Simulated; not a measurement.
Starting geometry of a relaxation: [ZnH2]+ (intended: bonds Zn1–H2, Zn1–H3), all coordinates scaled by 0.88.

```xyz
3

Zn     0.0000     0.0000     0.0000
H      0.2168    -1.3006     0.0701
H     -0.2168     1.3006    -0.0701
```
Charge +1, spin multiplicity 2.

Task: Describe the outcome of relaxing it with frozen-core CCSD(T)/def2-TZVP, unrestricted.

Result: After 6 energy evaluations the energy has fallen by 36.1 kcal/mol and the intended bonds are there. The end point (D∞h): saddle of order 2, 129i, 129i cm⁻¹. The lowest imaginary mode moves mainly H2, H3. The symmetry of the start probably held the run here.
Followed downhill from there, the structure relaxes by a further 0.10 kcal/mol and now the bonds are those of the previous point (now against before: sorted bond angles differing by up to 28°). The end point (C2v): minimum.

Final geometry:
```xyz
3

Zn    -0.0012     0.0072     0.1370
H      0.2667    -1.5998    -0.1797
H     -0.2620     1.5720    -0.3506
```

<S²> of the reference determinant is 0.91 against 0.75 for a pure state. Frozen core orbitals: 5, fewer than the noble-gas cores hold. The multiplicity was held at 2; other spin states were not compared, and one may lie lower. Bonds are judged by distance (1.2 times the sum of covalent radii, 1.32 for bridging hydrogen, 1.5 where pieces are held stiffly; atoms across a flat four-ring of two O, N, S or halogen bridges, and doubly bridged s-block atoms, are not joined).
